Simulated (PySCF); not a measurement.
Ranking problems on computed properties.

Each SMILES stands for a single optimised conformer of the isolated species, non-relativistic unless stated; the electronic structure was computed with PySCF and density fitting.

Dipoles, sizes and rotational constants follow the conformer. The torsions of the flexible species, by atom-mapped SMILES:
- `[CH3:1][C@@H:2]1[C@H:3]2[CH2:4][C@:5]1([S:6](=[O:7])(=[O:8])[OH:9])[CH2:10]2`: C4–C5–S6–O7 -66°, H–O9–S6–C5 113°
- `[N:1]#[C:2][C@:3]12[CH:4]=[CH:5][C@@:6]1([C:7]([F:8])([F:9])[F:10])[CH:11]=[CH:12]2`: C5–C6–C7–F8 75°
- `[CH3:1][C:2](=[O:3])[NH:4][C:5]1=[CH:6][CH2:7][CH:8]=[CH:9][CH2:10]1`: C1–C2–N4–C5 180°, C2–N4–C5–C6 180°
- `[CH:1]#[C:2][CH2:3][C:4](=[O:5])[NH:6][C@H:7]([CH3:8])[CH:9]=[CH2:10]`: C2–C3–C4–O5 -149°, C3–C4–N6–C7 180°, C4–N6–C7–C8 -117°, N6–C7–C9–C10 129°
- `[CH3:1][CH2:2][C@@H:3]([CH3:4])[n:5]1[n:6][cH:7][c:8]([F:9])[n:10]1`: C1–C2–C3–C4 173°, C2–C3–N5–N6 123°
- `[CH2:1]=[CH:2][P-:3][CH2:4][CH3:5]`: C1–C2–P3–C4 -1°, C2–P3–C4–C5 -78°
- `[CH2:1]=[CH:2][C:3](=[CH2:4])[CH2:5][C:6](=[O:7])[O-:8]`: C1–C2–C3–C4 164°, C2–C3–C5–C6 80°, C3–C5–C6–O7 -103°
- `[H]/[N:1]=[CH:2]\[c:3]1[cH:4][cH:5][c:6]([F:7])[cH:8][n:9]1`: N1–C2–C3–C4 180°

The conformers of `CC(=S)C1=CCNC1` and `F[C@@H]1CCCCC[C@H](Cl)C1` aren't listed.

Task: Rank by HOMO energy, highest first (PBE0/pcSseg-1 at GFN2-xTB geometries).
A. `N#C[C@]12C=C[C@@]1(C(F)(F)F)C=C2`
B. `CC(=O)NC1=CCC=CC1`
C. `CC(=S)C1=CCNC1`
D. `C[C@@H]1[C@H]2C[C@]1(S(=O)(=O)O)C2`

Result: B (-6.18 eV), C (-6.30 eV), A (-8.21 eV), D (-8.53 eV).

Task: Give the two extremes of that set in hartree.

Result: `C[C@@H]1[C@H]2C[C@]1(S(=O)(=O)O)C2`: -0.314 Eh; `CC(=O)NC1=CCC=CC1`: -0.227 Eh.

Task: Rank by dipole moment, lowest first (PBE0/pcSseg-1 at GFN2-xTB geometries).
A. `CC[C@@H](C)n1ncc(F)n1`
B. `C[C@@H]1[C@H]2C[C@]1(S(=O)(=O)O)C2`
C. `C#CCC(=O)N[C@H](C)C=C`
D. `N#C[C@]12C=C[C@@]1(C(F)(F)F)C=C2`

Result: A (1.95 D), C (3.23 D), B (4.36 D), D (5.29 D).

Task: Give the two extremes of that set in atomic units.

Result: `CC[C@@H](C)n1ncc(F)n1`: 0.77 au; `N#C[C@]12C=C[C@@]1(C(F)(F)F)C=C2`: 2.08 au.

Task: Rank by smallest rotational constant, lowest first (GFN2-xTB).
A. `C=CC(=C)CC(=O)[O-]`
B. `N#C[C@]12C=C[C@@]1(C(F)(F)F)C=C2`
C. `C=C[P-]CC`
D. `C#Cc1ccc(Cl)cc1[O-]`

Result: D (0.547 GHz), B (0.823 GHz), A (1.258 GHz), C (2.193 GHz).

Task: Rank by HOMO–LUMO gap, lowest first (PBE0/pcSseg-1 at GFN2-xTB geometries).
A. `N#C[C@]12C=C[C@@]1(C(F)(F)F)C=C2`
B. `C#CCC(=O)N[C@H](C)C=C`
C. `[H]/N=C\c1ccc(F)cn1`
D. `F[C@@H]1CCCCC[C@H](Cl)C1`

Result: C (5.76 eV), A (6.59 eV), B (7.29 eV), D (9.17 eV).

Task: By how much do the two ends of that ranking differ?

Result: By 3.41 eV, between `F[C@@H]1CCCCC[C@H](Cl)C1` and `[H]/N=C\c1ccc(F)cn1`.

Timing: 11 timed runs behind this (PBE0/pcSseg-1 NMR shielding; inputs of 13 to 24 atoms) needed 12 s to 1.8 min of wall time each (median 46 s), on one thread of various Arm Neoverse and Intel Xeon processors (where recorded). Some hosts were shared, so the times are rough.
